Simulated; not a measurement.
Bonds to the group Y in Y-SnCl3. All species are isolated molecules in the gas phase. Each species was relaxed from one start; no search for lower structures was made at this level. In the def2 sets, heavy atoms carry core potentials. Strings in code marks are SMILES.

Method: B3LYP-D3(BJ)/def2-TZVP // PBE0-D3(BJ)/def2-SVP. All candidates: neutral, multiplicity 1. B3LYP has the VWN-RPA correlation part, as in Gaussian.

* **dipole moment**: 0.58 D
* **LUMO**: -3.28 eV
* **vertical ionisation energy (Delta-SCF)**: 11.13 eV

### Question
Identify which member has these values.
A. `F[C](F)(F)[Sn]([Cl])([Cl])[Cl]`
B. `C[CH](C)[Sn]([Cl])([Cl])[Cl]`
C. `C[C](C)(C)[Sn]([Cl])([Cl])[Cl]`
D. `[Cl][Sn]([Cl])([Cl])[c]1ccccc1`

### Answer
A, `F[C](F)(F)[Sn]([Cl])([Cl])[Cl]`. The others give `[Cl][Sn]([Cl])([Cl])[c]1ccccc1`: 4.49 D, -2.49 eV, 9.75 eV; `C[C](C)(C)[Sn]([Cl])([Cl])[Cl]`: 4.43 D, -2.47 eV, 9.71 eV; `C[CH](C)[Sn]([Cl])([Cl])[Cl]`: 4.22 D, -2.46 eV, 10.00 eV
